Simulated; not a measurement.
The numbers below are computed, except where a source is named.
All-electron atom: Lv in [Rn] 5f14 6d10 7s2 7p4 (a chosen configuration; the ground configuration is not known). Level of theory: Dirac Kohn-Sham, PBE, spin-unpolarised, spherical densities, finite nucleus; open shells fill j = l - 1/2 first; Fermi nuclear charge, rms radius 6.12 fm (estimated from 0.836 A^(1/3) + 0.57 fm) (a radial shooting solver on a logarithmic mesh with Libxc functionals).

Spin-orbit splittings of the eigenvalues, e(l+1/2) - e(l-1/2), with zeta = 2 splitting/(2l+1) and mean radii in bohr:

shell  occ.  splitting (eV)  zeta (eV)  <r> j=l-1/2  <r> j=l+1/2
2p        6           13320       8879      0.02864      0.04281
3p        6            3241       2160      0.09192       0.1172
3d       10           526.5      210.6      0.09964       0.1063
4p        6           934.3      622.9       0.2096       0.2552
4d       10           144.5      57.80       0.2462       0.2579
4f       14           43.01      12.29       0.2368       0.2423
5p        6           274.4      183.0       0.4271       0.5146
5d       10           37.78      15.11       0.5396       0.5646
5f       14           8.526      2.436       0.6346       0.6494
6p        6           62.66      41.77       0.8906        1.109
6d       10           5.538      2.215        1.364        1.459
7p        4           6.143      4.096        2.369        3.458

Timing: the run behind this took 0.28 s on one thread of Arm Neoverse N1. The host was shared with other jobs, which can slow a run.
